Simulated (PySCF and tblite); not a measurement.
The numbers below are computed, except where a source is named.
C7H8N2, numbered as in [CH2:1]=[CH:2][N:3]1[CH:4]=[C:5]([C:6]#[N:7])[CH2:8][CH2:9]1.

Search: ETKDG and KDG, MMFF94s, GFN2-xTB, 90 starts; geometries at GFN2-xTB. Weights use B3LYP-D3(BJ)/pcSseg-1 (IEF-PCM, tetrahydrofuran) energies plus GFN2-xTB zero-point and thermal terms (modes under about 100 cm⁻¹ blended into free rotors). Symmetry numbers and mirror images are counted. Conformers within 2.5 kcal/mol (GFN2-xTB free energy) were kept, 4 at most. Of two unlike H on one atom, a is the less shielded (B3LYP/pcSseg-1 (IEF-PCM, tetrahydrofuran)). Programs: PySCF with density fitting and tblite.

An NOE distance is ⟨r⁻⁶⟩^(−1/6) over all pairs of like atoms and, for the average, over conformers.

Torsions listed: C1–C2–N3–C9. The 5-ring runs over atoms 3–4–5–8–9.

```
conformer              shape  weight %
        1    5-ring flat; 0°      98.7
        2  5-ring flat; 180°       1.3
```

(1) Which H–H contacts under 3.5 Å would NOEs report (pairs on one atom left out) at 298.15 K?

Answers

(1) 
| pair | in 1 (Å) | in 2 (Å) | average (Å) |
| --- | --- | --- | --- |
| H1a ··· H2 | 2.43 | 2.42 | 2.43 |
| H2 ··· H4 | 2.42 | 3.80 | 2.43 |
| H1b ··· H9 | 2.51 | 4.63 | 2.51 |
| H8 ··· H9 | 2.55 | 2.55 | 2.55 |
| H1b ··· H2 | 3.07 | 3.07 | 3.07 |

Longer pairs under the limit may be missing.

The calculation behind this (17 atoms in its input) took 51 s on one thread of Intel Xeon Platinum 8581C. The host was shared with other jobs.
